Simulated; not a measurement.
Results of a calculation; reference values are marked as such.
Charge is removed step by step from the 7s down level of Fm, starting from [Rn] 5f12 7s(up 1, down 1). Level of theory: scalar-relativistic Kohn-Sham, PBE, spin-polarised, spherical densities, point nucleus; open shells are filled with parallel spins first (spin-orbit coupling, left out, can overturn this in heavy ions) (a radial shooting solver on a logarithmic mesh with Libxc functionals).

| removed (e) | E - E(0) (eV) | eigenvalue (eV) | E minus straight line (eV) |
|---|---|---|---|
| 0 | 0.000 | -4.005 | 0.000 |
| 0.1 | 0.424 | -4.485 | -0.225 |
| 0.2 | 0.896 | -4.972 | -0.403 |
| 0.3 | 1.418 | -5.466 | -0.531 |
| 0.4 | 1.989 | -5.968 | -0.609 |
| 0.5 | 2.611 | -6.476 | -0.637 |
| 0.6 | 3.284 | -6.992 | -0.614 |
| 0.7 | 4.008 | -7.516 | -0.538 |
| 0.8 | 4.786 | -8.045 | -0.410 |
| 0.9 | 5.616 | -8.566 | -0.230 |
| 1 | 6.495 | -9.001 | 0.000 |

Removing the whole electron costs 6.495 eV by Delta-SCF, against 4.005 eV from minus the eigenvalue at the starting occupation. Slater's transition state (half an electron removed) gives 6.476 eV. Integrating minus the eigenvalue over the occupation (Janak's theorem) gives 6.500 eV. In this scalar-relativistic scheme the density is built from large components alone, so the theorem holds only approximately. The mean slope of the eigenvalue, de/dn, is 5.00 eV per electron. Ionisation energy of Fm in the NIST Atomic Spectra Database: 6.5 eV (semi-empirical).

Timing: 11 timed runs behind this took 0.41 to 0.44 s of wall time each (median 0.43 s), on one thread (processor not recorded).
